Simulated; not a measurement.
Polarisability of the radon ion Rn8+, [Xe] 4f14 5d10, at imaginary frequency. All-electron calculation, non-relativistic Kohn-Sham, LB94 model potential, spin-polarised, spherical densities, point nucleus; relativity is left out, which matters for an element this heavy. Program: a radial shooting solver on a logarithmic mesh with Libxc functionals. Response by self-consistent Sternheimer equations with the Hartree and adiabatic LDA kernel.

| w (hartree) | alpha1(iw) (bohr^3) | alpha2(iw) (bohr^5) |
|---|---|---|
| 0.00266 | 1.465 | 2.067 |
| 0.0143 | 1.465 | 2.067 |
| 0.0360 | 1.465 | 2.067 |
| 0.0697 | 1.464 | 2.066 |
| 0.118 | 1.463 | 2.063 |
| 0.186 | 1.459 | 2.058 |
| 0.280 | 1.453 | 2.047 |
| 0.413 | 1.439 | 2.023 |
| 0.605 | 1.411 | 1.977 |
| 0.892 | 1.353 | 1.889 |
| 1.35 | 1.237 | 1.726 |
| 2.12 | 1.017 | 1.452 |
| 3.59 | 0.6712 | 1.037 |
| 6.94 | 0.3042 | 0.5150 |
| 17.5 | 0.08249 | 0.1216 |

Static values: alpha1 = 1.465 bohr^3 (0.2171 angstrom^3; uncoupled 2.226), alpha2 = 2.067 bohr^5, alpha3 = 4.579 bohr^7. C6 = 5.415, C8 = 39.42, triple-dipole C9 = 5.737 atomic units. One-pole (London) frequency 4 C6 / (3 alpha1^2) = 3.365 hartree, against 5.866 for minus the highest occupied eigenvalue.

Run time: the run behind this needed 2.4 s of wall time on one thread (processor not recorded).
